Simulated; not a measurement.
Ca XV, 6 electrons, occupied as [He] 2s2 2p2.

Method: non-relativistic Kohn-Sham, r2SCAN, spin-polarised, spherical densities, point nucleus; open shells are filled with parallel spins first; meta-GGA in the generalised Kohn-Sham scheme; computed with a radial shooting solver on a logarithmic mesh with Libxc functionals.

Energy parts (Ry):
total: -1075.81525
kinetic: 1075.44891
electron-nucleus: -2269.08403
Hartree: 159.19674
exchange-correlation: -41.37687

Orbitals (lengths in bohr, moments of r in powers of bohr; r(90%) holds 90 % of the orbital's charge):
| orbital | occ. | eigenvalue (Ry) | <1/r> | r(90%) | <r^4> | <r> |
|---|---|---|---|---|---|---|
| 1s up | 1 | -336.4276 | 19.58 | 0.137 | 0.0001621 | 0.07707 |
| 1s down | 1 | -335.6143 | 19.63 | 0.137 | 0.0001596 | 0.07684 |
| 2s up | 1 | -67.28566 | 4.436 | 0.512 | 0.02855 | 0.3340 |
| 2s down | 1 | -65.81862 | 4.366 | 0.518 | 0.02985 | 0.3376 |
| 2p up | 2 | -63.15550 | 4.359 | 0.468 | 0.01992 | 0.2900 |
| 2p down | 0 | -61.32811 | 4.308 | 0.476 | 0.02125 | 0.2943 |

The highest occupied level is 2p up at -859.27 eV. Summed over all electrons, <r^2> = 0.4836 bohr^2, which gives a Langevin (diamagnetic) susceptibility term of -0.383 x 10^-6 cm^3/mol.

Run on one thread of a shared host, so times are rough (Arm Neoverse V2): 0.05 s of CPU time, 0.05 s wall, 9 iterations on 2476 mesh points.
